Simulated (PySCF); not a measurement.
Spectrum to structure. Level of theory: TDDFT wB97X-D/def2-SVPD, vertical, gas phase, core orbitals frozen in the response in PySCF 2.14.0, density-fitted response routines. Geometries: PBE0-D3(BJ)/def2-SVP, one conformer each. Relativistic effects are left out although some hold elements past zinc.

```tsv
state	E (eV)	f
S1	4.54	0.050
S2	5.37	0.0064
S3	5.85	0.022
S4	6.26	0.025
S5	6.47	0.0066
S6	6.59	0.098
S7	6.76	0.022
S8	6.82	0.0024
S9	7.07	0.278
S10	7.26	0.070
```

Triplets computed (Tamm–Dancoff): 2.81, 4.34, 4.85, 5.05 eV.

Orbital energies (eV): HOMO-3 -10.40, HOMO-2 -10.00, HOMO-1 -9.27, HOMO -8.50, LUMO 0.34, LUMO+1 1.75, LUMO+2 2.24.

Question: Which structure fits?
A. `[H]/P=P/CC1=CC=CC=C1`
B. `C=[C](C)[GeH]1[CH]=CC=[CH]1`
C. `C=CN1CCCN1`

Answer: B. Its S1 lies at 4.54 eV; the nearest of the others has S1 at 5.37 eV. S1 is HOMO→LUMO (97%). Löwdin shares by element: HOMO carbon 88% or more; LUMO carbon 74% or more (atoms not listed hold the other 26%). At the same level the other candidates give, for their lowest levels:
- `[H]/P=P/Cc1ccccc1`: 3.20 eV (f 0.001); 4.16 eV (f 0.113); 4.60 eV (f 0.058); 5.04 eV (f 0.005); 5.49 eV (f 0.008); T1 2.24 eV; HOMO -8.67, LUMO -0.94 eV
- `C=CN1CCCN1`: 5.37 eV (f 0.103); 5.94 eV (f 0.282); 6.40 eV (f 0.026); 6.58 eV (f 0.029); 6.97 eV (f 0.037); T1 3.96 eV; HOMO -7.25, LUMO 2.14 eV

Shape of the structure used: `[CH2:1]=[C:2]([CH3:3])[GeH:4]1[CH:5]=[CH:6][CH:7]=[CH:8]1`: C1–C2–Ge4–C5 1°.

Timing: 3 timed runs behind this (TDDFT wB97X-D/def2-SVPD; inputs of 17 to 18 atoms) needed 1.7 to 8.5 min of wall time each, on one thread of Arm Neoverse V1. The hosts were shared, so the times are rough.
